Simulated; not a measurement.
CHBINO. The species carries charge 0 and has multiplicity 1. I: def2 effective core potential. The bonds changed during the relaxation, so this is another structure than the one it started from.

| atom | x (Å) | y (Å) | z (Å) |
| --- | --- | --- | --- |
| I1 | 1.032 | -1.108 | 2.385 |
| B2 | 0.242 | -0.278 | 0.645 |
| N3 | -0.999 | 0.466 | 0.293 |
| C4 | -0.407 | 0.412 | -0.834 |
| O5 | 0.804 | -0.273 | -0.662 |
| H6 | -0.671 | 0.781 | -1.826 |

(1) What are the harmonic wavenumbers in cm⁻¹ at PBE0-D4/def2-TZVP (finite differences of forces, unscaled)? (Estimate.)

(2) Is this a minimum?

(3) Give the ideal-gas thermochemistry at 298.15 K and 1 bar (rigid rotor, harmonic oscillator; point group Cs, symmetry number 1).

(4) And at 400, 500, 600, 800 and 1000 K?

## Answers

(1) Computed: 102, 237, 317, 560, 703, 931, 988, 1077, 1195, 1318, 1628, 3154.

(2) Yes, all 12 modes are real.

(3) Zero-point energy 73.0 kJ/mol; H(298) − E = 88.4 kJ/mol; entropy 319.1 J/(mol·K), of which translation 173.7, rotation 113.0, vibration 32.5; G(298) − E = -6.8 kJ/mol.

(4) 
```csv
T (K),H − E (kJ/mol),S (J/mol/K),G − E (kJ/mol)
400,96.2,341.5,-40.4
500,104.8,360.8,-75.6
600,114.3,378.0,-112.5
800,135.0,407.8,-191.2
1000,157.3,432.6,-275.3
```

Wall times of runs on this molecule (6 atoms): PBE0-D4/def2-TZVP relaxation, 2.1 min; PBE0-D4/def2-TZVP vibrational analysis, 4.5 min. They ran on 2 threads of Intel Xeon at 2.5 GHz. The hosts were shared with other jobs. The program was a development build.
